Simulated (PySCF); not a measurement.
**Identify the compound**

Molecular formula: C$_{3}$H$_{7}$FO$_{2}$Si$_{2}$. Simulated spectra:

¹H NMR (400 MHz, computed): δ 6.50 (m, 1H), 6.32 (m, 1H), 5.43 (m, 1H), 5.24 (m, 1H), 4.81 (s, 3H).

¹³C{¹H} NMR (computed): δ 178.6 (C), 133.0 (CH), 101.1 (CH).

How the numbers were obtained: σ from GIAO-PBE0/pcSseg-1, structure optimised with GFN2-xTB, in PySCF (a single conformation, in vacuum, averaged over atoms made equivalent by symmetry, fast rotation or ring inversion, non-relativistic Hamiltonian).

Referencing at the same level of theory: ¹H (σ = 31.72 ppm) and ¹³C (σ = 186.93 ppm) against TMS.

Which candidate is it?
A. FC1=C[C@@H](O[SiH3])O[SiH2]1
B. CO[Si@@H]1C=C(F)[SiH2]O1
C. C=C[Si@](O)(C=O)[SiH2]F

Answers

A. 

- Rings plus π bonds: 2 (1 ring in the answer).
- 3 carbon signals for 3 carbons: no two carbons are equivalent.
- Carbon types of the structure: 1 × C, 2 × CH, leaving 5 H on heteroatoms.
- δC 178.6: fully substituted alkene carbon.
- δC 133.0: alkene CH; as expected for a trigonal carbon in a double bond.
- δC 101.1: sp3 carbon bearing two oxygens; 2 electronegative neighbours deshield it.
- δH 6.50: hydrogen on an sp3 carbon bearing two oxygens; its carbon carries O, an electronegative neighbour.
- δH 6.32: hydrogen on an alkene CH; a vinylic proton, deshielded by the sp2 carbon and the C=C anisotropy.

The others: C=C[Si@](O)(C=O)[SiH2]F would give 6 signals for carbon-bound and other non-exchanging H, not 5; CO[Si@@H]1C=C(F)[SiH2]O1 has carbons computed at 192.2, 125.1, 52.8, with a different DEPT pattern.

Splittings by ¹⁹F in the carbon and heteronuclear signals aren't shown, as no couplings were computed. Shifts are as computed. Against solution values, carbons near 30 ppm lie about +3 ppm off and those near 130 ppm about +5 ppm. Of 1309 compounds with measured shifts, 239 miss one by over three times the rms of a fit or turn the order of signals round; such compounds aren't used in these exercises. No couplings were computed; multiplicities are counted from neighbouring protons, with m where these are inequivalent, close in shift, in a saturated or five-membered ring or joined by F or P, and br s for small geminal =CH2 splittings.

Cost: 3 timed runs behind this (PBE0/pcSseg-1 NMR shielding; inputs of 15 atoms) needed 31 to 47 s of wall time each, on one thread of Arm Neoverse N1 or Arm Neoverse V1. The hosts were shared with other jobs, which can slow a run.
